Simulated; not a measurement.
Isoelectronic series with 28 electrons, all held in the configuration [Ar] 3d10, which need not be the ground one along the series. All-electron calculation, scalar-relativistic Kohn-Sham, PBEsol, spin-unpolarised, spherical densities, finite nucleus; Fermi nuclear charge, rms radius of each element as measured or else 0.836 A^(1/3) + 0.57 fm. Program: a radial shooting solver on a logarithmic mesh with Libxc functionals. Total energies (hartree) and orbital eigenvalues (eV):

ion    E (hartree)         3d         3p         3s
Rn58+  -20748.2382  -6153.772  -6861.075  -7636.568
Pa63+  -23692.8418  -7179.089  -8000.293  -8979.592
Cm68+  -26901.9598  -8285.057  -9237.729  -10475.56
Md73+  -30400.9767  -9472.445  -10576.78  -12143.62
Sg78+  -34220.8629  -10742.09  -12021.21  -14007.79
Lv88+  -42991.7821  -13531.74  -15243.12  -18457.68

Estimate the row of Rg83+.

Answer. E (hartree) -38400.7343; 3d -12094.87; 3p -13575.15; 3s -16098.94.

Timing: 7 timed runs behind this took 0.07 to 0.08 s of wall time each (median 0.07 s), on one thread (processor not recorded).
